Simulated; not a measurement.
Reactions of C3H10AlB (`[BH2][Al]([CH3])[CH2]C`).

Computed with an electronic-structure code on PBE0-D4/def2-TZVP structures; ΔE is electronic, products minus reactants. CCSD(T)/CBS adds triple-zeta CCSD(T) − MP2 to the extrapolated MP2 energy (def2 sets, frozen cores). This one scheme is used for every species. Functionals use def2-TZVPP. def2 core potentials past Kr. For Se, Sn outer-core shells are correlated without core-valence functions, which leaves a few kJ/mol of doubt a bond. Scalar relativity is left out up to krypton. Each species was taken in one conformer, which may not be the lowest.

| reaction | CCSD(T)/CBS(def2) (kcal/mol) |
| --- | --- |
| `[BH2][Al]([CH3])[CH2]C` + `C1N[SiH2]1` → `BN1C[SiH2]1` + `C[CH2][AlH][CH3]` | ? |
| `[BH2][Al]([CH3])[CH2]C` + `N[SiH2]F` → `BN[SiH2]F` + `C[CH2][AlH][CH3]` | -39.1 |
| `[BH2][Al]([CH3])[CH2]C` + `CO[SiH2][SeH]` → `CO[SiH2][Se]C` + `[BH2][Al]([CH3])[CH3]` | -4.2 |
| `[BH2][Al]([CH3])[CH2]C` + `OBO` → `COBO` + `[BH2][Al]([CH3])[CH3]` | ? |
| `[BH2][Al]([CH3])[CH2]C` + `[NH2][ZnH]` → `C[CH2][Zn][NH2]` + `[BH2][AlH][CH3]` | 3.4 |
| `[BH2][Al]([CH3])[CH2]C` + `C[SiH2]NCO` → `C[CH2][Al]([CH3])[OH]` + `BCN[SiH2]C` | ? |
| `[BH2][Al]([CH3])[CH2]C` + `CNCN` → `BN(C)CN` + `C[CH2][AlH][CH3]` | -45.3 |
| `[BH2][Al]([CH3])[CH2]C` + `O[SiH](O)[SiH3]` → `BO[SiH](O)[SiH3]` + `C[CH2][AlH][CH3]` | -40.5 |
| `[BH2][Al]([CH3])[CH2]C` + `[CH3][SnH2][Cl]` → `B[CH2][SnH2][Cl]` + `C[CH2][AlH][CH3]` | -14.9 |
| `[BH2][Al]([CH3])[CH2]C` + `[F][ZnH]` → `C[CH2][Zn][F]` + `[BH2][AlH][CH3]` | 2.6 |

Problem. Fill in the missing values. (Estimate.)

Solution. The program gave: `[BH2][Al]([CH3])[CH2]C` + `C1N[SiH2]1` → `BN1C[SiH2]1` + `C[CH2][AlH][CH3]`: -41.9 kcal/mol; `[BH2][Al]([CH3])[CH2]C` + `OBO` → `COBO` + `[BH2][Al]([CH3])[CH3]`: +8.8 kcal/mol; `[BH2][Al]([CH3])[CH2]C` + `C[SiH2]NCO` → `C[CH2][Al]([CH3])[OH]` + `BCN[SiH2]C`: -56.8 kcal/mol.

Largest T1 diagnostic: 0.018, for `[F][ZnH]`.

Wall-clock times of runs on species here (3 to 15 atoms): PBE0-D4/def2-TZVPP single point (25 runs), 0.81 to 4.9 s each on 2 to 4 threads, plus one NVIDIA H100 GPU for one of the runs; PBE0-D4/def2-TZVP vibrational analysis (17 runs), 9.5 s to 2.9 min each on 2 to 4 threads, plus one NVIDIA H100 GPU for one of the runs. They ran on various AMD EPYC, Arm Neoverse and Intel Xeon processors (where recorded). Some hosts and some GPUs were shared with other jobs. The program was a development build.
